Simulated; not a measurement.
Input (B3LYP-D3(BJ)/def2-TZVP):

Input:
```yaml
crystal:
  periodic: [false, false, false]
  atoms:
    - {symbol: C, position_ang: [3.20123457, 0.08542182, 0.05801972]}
    - {symbol: C, position_ang: [1.85680412, -0.62731800, -0.01967093]}
    - {symbol: C, position_ang: [0.69138244, 0.35815600, 0.02563560]}
    - {symbol: C, position_ang: [-0.66272739, -0.34385160, -0.05144868]}
    - {symbol: C, position_ang: [-1.81718883, 0.65290498, -0.01138696]}
    - {symbol: C, position_ang: [-3.18332056, -0.03380059, -0.08368508]}
    - {symbol: O, position_ang: [-4.25194024, 0.71939713, -0.05956261]}
    - {symbol: H, position_ang: [3.31501044, 0.77642944, -0.77444463]}
    - {symbol: H, position_ang: [3.28000515, 0.65064665, 0.98408718]}
    - {symbol: H, position_ang: [4.01786771, -0.63170068, 0.02296886]}
    - {symbol: H, position_ang: [1.80539866, -1.20512388, -0.94537651]}
    - {symbol: H, position_ang: [1.76925566, -1.32899884, 0.81311354]}
    - {symbol: H, position_ang: [0.78102471, 1.05963251, -0.80704846]}
    - {symbol: H, position_ang: [0.74497441, 0.93638963, 0.95081845]}
    - {symbol: H, position_ang: [-0.75261970, -1.04273976, 0.78449136]}
    - {symbol: H, position_ang: [-0.71298936, -0.92589866, -0.97554212]}
    - {symbol: H, position_ang: [-1.77358554, 1.24165134, 0.90791635]}
    - {symbol: H, position_ang: [-1.73718106, 1.35419370, -0.84525777]}
    - {symbol: H, position_ang: [-3.25464674, -0.81358509, 0.72151420]}
    - {symbol: H, position_ang: [-3.21801468, -0.70466602, -0.98395240]}
basis:
  gaussian:
    orbitals: def2-TZVP
hamiltonian:
  xc: b3lyp
  dispersion: d3bj
magnetization: {spin_polarized: true, initial_magnetization: 1}
relax: {f_tol: 0.002, max_steps: 150}
```

Output:

```
Functional definition: B3LYP
integrals: 0.27 GiB planned
1803 factors; their error is unknown
0.36 GiB of the device are held for the grids
1.94 GiB of device memory are held for the factors and their scratch space
mean field: 2.27 GiB planned
mean field evaluation 1: about -8465.6753 eV, gradient 6.1e1 eV
mean field evaluation 2: about -8454.8837 eV, gradient 7.5e1 eV
mean field evaluation 4: about -8483.0450 eV, gradient 4.4e0 eV
mean field evaluation 8: about -8483.1343 eV, gradient 1.3e-1 eV
mean field evaluation 16: about -8483.0881 eV, gradient 8.7e-4 eV
mean field evaluation 32: about -8483.0881 eV, gradient 2.1e-5 eV
mean field -8483.08811697 eV, -311.7477382551 hartree, gradient 2.5e-6 eV, S^2 0.754497; 2 other end points of the search recorded, 0 dependent functions left out
the calculation of the forces begins
reference -8483.08847050 eV, -311.7477512469 hartree; 29, 28 occupied and 266, 267 virtual orbitals, 1803 factors
relax step   1: F+E_penalty+E_count = -8483.77162427 eV  Δ(F+E_penalty+E_count) = +0.000e0 eV  max|allowed force component| = 1.599e0 eV/Å  Δτ_max = 0.0000 Å  (122 SCF iters, accepted)
these checks for a lower state are left out or cut short: starts, cluster_reference, orbital_swaps, neighbouring_geometries, increment
integrals: 0.27 GiB planned
1803 factors; their error is unknown
0.36 GiB of the device are held for the grids
1.94 GiB of device memory are held for the factors and their scratch space
mean field: 2.27 GiB planned
mean field -8483.13635112 eV, -311.7495108273 hartree, gradient 2.6e-6 eV, S^2 0.754272; 0 other end points of the search recorded, 0 dependent functions left out
the calculation of the forces begins
reference -8483.13670667 eV, -311.7495238936 hartree; 29, 28 occupied and 266, 267 virtual orbitals, 1803 factors
relax step   2: F+E_penalty+E_count = -8483.81462582 eV  Δ(F+E_penalty+E_count) = -4.300e-2 eV  max|allowed force component| = 9.627e-1 eV/Å  Δτ_max = 0.0471 Å  (55 SCF iters, accepted)
these checks for a lower state are left out or cut short: starts, cluster_reference, orbital_swaps, neighbouring_geometries, increment
integrals: 0.27 GiB planned
1803 factors; their error is unknown
0.36 GiB of the device are held for the grids
1.93 GiB of device memory are held for the factors and their scratch space
mean field: 2.26 GiB planned
mean field evaluation 64: about -8483.1553 eV, gradient 5.2e-1 eV
mean field -8483.15607880 eV, -311.7502358060 hartree, gradient 3.2e-6 eV, S^2 0.754008; 0 other end points of the search recorded, 0 dependent functions left out
the calculation of the forces begins
reference -8483.15643386 eV, -311.7502488543 hartree; 29, 28 occupied and 266, 267 virtual orbitals, 1803 factors
relax step   3: F+E_penalty+E_count = -8483.83424233 eV  Δ(F+E_penalty+E_count) = -1.962e-2 eV  max|allowed force component| = 2.961e-1 eV/Å  Δτ_max = 0.0172 Å  (56 SCF iters, accepted)
these checks for a lower state are left out or cut short: starts, cluster_reference, orbital_swaps, neighbouring_geometries, increment
integrals: 0.27 GiB planned
1803 factors; their error is unknown
0.36 GiB of the device are held for the grids
1.93 GiB of device memory are held for the factors and their scratch space
mean field: 2.26 GiB planned
mean field -8483.15876492 eV, -311.7503345193 hartree, gradient 1.3e-6 eV, S^2 0.753846; 0 other end points of the search recorded, 0 dependent functions left out
the calculation of the forces begins
reference -8483.15911915 eV, -311.7503475371 hartree; 29, 28 occupied and 266, 267 virtual orbitals, 1803 factors
relax step   4: F+E_penalty+E_count = -8483.83780007 eV  Δ(F+E_penalty+E_count) = -3.558e-3 eV  max|allowed force component| = 3.940e-2 eV/Å  Δτ_max = 0.0126 Å  (57 SCF iters, accepted)
these checks for a lower state are left out or cut short: starts, cluster_reference, orbital_swaps, neighbouring_geometries, increment
integrals: 0.27 GiB planned
1803 factors; their error is unknown
0.36 GiB of the device are held for the grids
1.93 GiB of device memory are held for the factors and their scratch space
mean field: 2.26 GiB planned
mean field evaluation 96: about -8483.1591 eV, gradient 1.9e-5 eV
mean field -8483.15906469 eV, -311.7503455356 hartree, gradient 4.6e-6 eV, S^2 0.753848; 0 other end points of the search recorded, 0 dependent functions left out
the calculation of the forces begins
reference -8483.15941896 eV, -311.7503585547 hartree; 29, 28 occupied and 266, 267 virtual orbitals, 1803 factors
relax step   5: F+E_penalty+E_count = -8483.83797200 eV  Δ(F+E_penalty+E_count) = -1.719e-4 eV  max|allowed force component| = 1.651e-2 eV/Å  Δτ_max = 0.0046 Å  (55 SCF iters, accepted)
these checks for a lower state are left out or cut short: starts, cluster_reference, orbital_swaps, neighbouring_geometries, increment
integrals: 0.27 GiB planned
1803 factors; their error is unknown
0.36 GiB of the device are held for the grids
1.93 GiB of device memory are held for the factors and their scratch space
mean field: 2.27 GiB planned
mean field -8483.15918177 eV, -311.7503498381 hartree, gradient 2.8e-6 eV, S^2 0.753848; 0 other end points of the search recorded, 0 dependent functions left out
the calculation of the forces begins
reference -8483.15953603 eV, -311.7503628571 hartree; 29, 28 occupied and 266, 267 virtual orbitals, 1803 factors
relax step   6: F+E_penalty+E_count = -8483.83801755 eV  Δ(F+E_penalty+E_count) = -4.555e-5 eV  max|allowed force component| = 5.469e-3 eV/Å  Δτ_max = 0.0040 Å  (57 SCF iters, accepted)
these checks for a lower state are left out or cut short: starts, cluster_reference, orbital_swaps, neighbouring_geometries, increment
integrals: 0.27 GiB planned
1803 factors; their error is unknown
0.36 GiB of the device are held for the grids
1.93 GiB of device memory are held for the factors and their scratch space
mean field: 2.26 GiB planned
mean field evaluation 128: about -8483.1592 eV, gradient 1.9e-5 eV
mean field -8483.15919410 eV, -311.7503502914 hartree, gradient 2.8e-6 eV, S^2 0.753848; 0 other end points of the search recorded, 0 dependent functions left out
the calculation of the forces begins
reference -8483.15954834 eV, -311.7503633093 hartree; 29, 28 occupied and 266, 267 virtual orbitals, 1803 factors
relax step   7: F+E_penalty+E_count = -8483.83802466 eV  Δ(F+E_penalty+E_count) = -7.118e-6 eV  max|allowed force component| = 1.776e-3 eV/Å  Δτ_max = 0.0026 Å  (56 SCF iters, accepted)
integrals: 0.27 GiB planned
1803 factors; their error is unknown
0.36 GiB of the device are held for the grids
1.93 GiB of device memory are held for the factors and their scratch space
mean field: 2.26 GiB planned
mean field evaluation 160: about -8483.1592 eV, gradient 5.6e-3 eV
mean field -8483.15919410 eV, -311.7503502914 hartree, gradient 3.9e-6 eV, S^2 0.753848; 3 other end points of the search recorded, 0 dependent functions left out
the calculation of the forces begins
reference -8483.15954834 eV, -311.7503633093 hartree; 29, 28 occupied and 266, 267 virtual orbitals, 1803 factors
Total energy: -8483.83837890 eV, -311.7753098724 hartree
Atom 0 at     3.228452     0.079768     0.058389 Å, force    -0.000118    -0.000649    -0.000081 eV/Å
Atom 1 at     1.873405    -0.617571    -0.017796 Å, force     0.000448     0.000469     0.000099 eV/Å
Atom 2 at     0.697341     0.354847     0.023663 Å, force     0.000021    -0.000675    -0.000073 eV/Å
Atom 3 at    -0.662899    -0.332917    -0.051532 Å, force    -0.001776    -0.000011     0.000002 eV/Å
Atom 4 at    -1.836731     0.641498    -0.010752 Å, force    -0.001180     0.000338    -0.000041 eV/Å
Atom 5 at    -3.186357    -0.062269    -0.085775 Å, force     0.000461    -0.000291     0.000649 eV/Å
Atom 6 at    -4.287793     0.738077    -0.056798 Å, force     0.000383     0.000018    -0.000260 eV/Å
Atom 7 at     3.360187     0.774058    -0.774994 Å, force     0.000191     0.000200    -0.000293 eV/Å
Atom 8 at     3.323217     0.653796     0.983282 Å, force     0.000167     0.000227     0.000309 eV/Å
Atom 9 at     4.050120    -0.637937     0.026574 Å, force     0.000175     0.000509     0.000074 eV/Å
Atom 10 at     1.817375    -1.210402    -0.936667 Å, force    -0.000081    -0.000171     0.000322 eV/Å
Atom 11 at     1.780502    -1.329461     0.808942 Å, force    -0.000039    -0.000080    -0.000333 eV/Å
Atom 12 at     0.788004     1.067737    -0.803356 Å, force    -0.000102     0.000133    -0.000145 eV/Å
Atom 13 at     0.751447     0.949112     0.942529 Å, force    -0.000171     0.000172     0.000147 eV/Å
Atom 14 at    -0.751439    -1.046262     0.776102 Å, force     0.000151    -0.000338    -0.000128 eV/Å
Atom 15 at    -0.714458    -0.928526    -0.970377 Å, force     0.000104    -0.000331     0.000045 eV/Å
Atom 16 at    -1.803792     1.232566     0.908919 Å, force     0.000731     0.000279     0.000272 eV/Å
Atom 17 at    -1.767541     1.349692    -0.841343 Å, force     0.000800     0.000341    -0.000221 eV/Å
Atom 18 at    -3.298250    -0.807146     0.727895 Å, force     0.000135    -0.000205    -0.000181 eV/Å
Atom 19 at    -3.262044    -0.691520    -0.995715 Å, force    -0.000299     0.000065    -0.000162 eV/Å
Dipole moment:     0.395267    -0.262087    -0.009243 e Å
```

It need not be the lowest isomer of its formula.
